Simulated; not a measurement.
Si₃C₆F₆, a cluster, relaxed as a singlet with RKS r2SCAN-D4/def2-SVP, starting from the GFN2-xTB geometry. Force threshold 0.03 eV/Å.

Start:

```xyz
15

F    -0.2617   -3.5697   -1.5887
Si   -0.9829   -2.4160   -0.7652
F    -2.4261   -3.0301   -0.5033
C    -0.9950   -0.7719   -1.6007
C    -0.8137    0.4055   -1.8249
Si   -0.2802    2.1601   -1.6284
F     0.6983    2.6796   -2.7694
F    -1.4630    3.2221   -1.6798
C     0.5051    1.9741    0.0299
C     0.8999    1.4833    1.0654
Si    1.2631    0.2563    2.3939
F     2.8100    0.0838    2.7218
F     0.6468    0.6183    3.8149
C     0.4883   -1.2039    1.5744
C    -0.0890   -1.8917    0.7603
```

Estimate the energy that the relaxation releases and the steps that it takes.

25.5 kJ/mol, in 4 steps; 23 s on 4 threads of Arm Neoverse V1 on a shared host. No frequencies were taken in this run, so the end may be a saddle point.

Does the start keep its bonding and symmetry?

By distances, no bond broke or formed. The bond that changes most is Si11–C14, from 1.85 to 1.82 Å (atoms count from 1). Point group D3h at the start, D3h at the end, both within 0.05 Å.

Predict the relaxed structure.


```xyz
15

F    -0.1796   -3.4937   -1.5841
Si   -0.9670   -2.3737   -0.7518
F    -2.4382   -2.9328   -0.4516
C    -1.0145   -0.7854   -1.6333
C    -0.8302    0.4111   -1.8594
Si   -0.2753    2.1218   -1.5996
F     0.7566    2.5920   -2.7315
F    -1.5019    3.1525   -1.5986
C     0.5159    2.0114    0.0325
C     0.9191    1.5138    1.0844
Si    1.2423    0.2520    2.3515
F     2.8110    0.0605    2.6148
F     0.5540    0.6218    3.7502
C     0.4977   -1.2261    1.6014
C    -0.0899   -1.9250    0.7750
```
Bond lengths: 6 × F–Si 1.60 Å; 6 × C–Si 1.82 Å; 3 × C–C 1.23 Å.
